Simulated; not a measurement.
All-electron atom: neutral copernicium in [Rn] 5f14 6d10 7s2 (a chosen configuration; the ground configuration is not known).

Method: scalar-relativistic Kohn-Sham, PBEsol, spin-polarised, spherical densities, finite nucleus; Fermi nuclear charge, rms radius 6.07 fm (estimated from 0.836 A^(1/3) + 0.57 fm); computed with a radial shooting solver on a logarithmic mesh with Libxc functionals.

Energy parts (eV):
total: -1276178.27
kinetic: 1688368.10
electron-nucleus: -3401200.24
Hartree: 454952.82
exchange-correlation: -18298.94

Orbitals (lengths in bohr, moments of r in powers of bohr; r(max) is where P^2 peaks):
| orbital | occ. | eigenvalue (eV) | <r> | r(max) | <r^4> | <1/r> |
|---|---|---|---|---|---|---|
| 1s | 2 | -192087.0 | 0.009812 | 0.005273 | 6.229e-08 | 187.0 |
| 2s | 2 | -39096.95 | 0.04120 | 0.03431 | 7.579e-06 | 44.16 |
| 2p | 6 | -29384.17 | 0.04156 | 0.03185 | 9.216e-06 | 31.37 |
| 3s | 2 | -10470.96 | 0.1076 | 0.09937 | 0.0002702 | 15.73 |
| 3p | 6 | -7879.901 | 0.1173 | 0.1080 | 0.0004017 | 12.28 |
| 3d | 10 | -6304.272 | 0.1083 | 0.08951 | 0.0003246 | 11.04 |
| 4s | 2 | -2983.538 | 0.2295 | 0.2203 | 0.005044 | 6.874 |
| 4p | 6 | -2145.186 | 0.2578 | 0.2468 | 0.008216 | 5.580 |
| 4d | 10 | -1545.908 | 0.2663 | 0.2496 | 0.01001 | 4.989 |
| 4f | 14 | -989.3023 | 0.2528 | 0.2102 | 0.009100 | 4.628 |
| 5s | 2 | -768.7961 | 0.4530 | 0.4390 | 0.07294 | 3.257 |
| 5p | 6 | -489.6719 | 0.5246 | 0.5033 | 0.1339 | 2.659 |
| 5d | 10 | -271.6939 | 0.5921 | 0.5538 | 0.2304 | 2.269 |
| 6s | 2 | -135.7464 | 0.9270 | 0.8713 | 1.284 | 1.477 |
| 5f | 14 | -72.5229 | 0.7095 | 0.6128 | 0.5750 | 1.829 |
| 6p | 6 | -61.2093 | 1.166 | 1.060 | 3.390 | 1.130 |
| 7s | 2 | -9.3184 | 2.452 | 2.070 | 74.82 | 0.5193 |
| 6d | 10 | -8.1249 | 1.751 | 1.392 | 24.18 | 0.7448 |

The highest occupied level is 6d at -8.125 eV. The density falls to 0.001 e/bohr^3 at r = 4.28 bohr. Summed over all electrons, <r^2> = 77.96 bohr^2, which gives a Langevin (diamagnetic) susceptibility term of -61.7 x 10^-6 cm^3/mol. The electron density at the nucleus is 4.048e+07 e/bohr^3 (large components only).

Run time: the run behind this took 0.44 s (wall time) on one thread (processor not recorded).
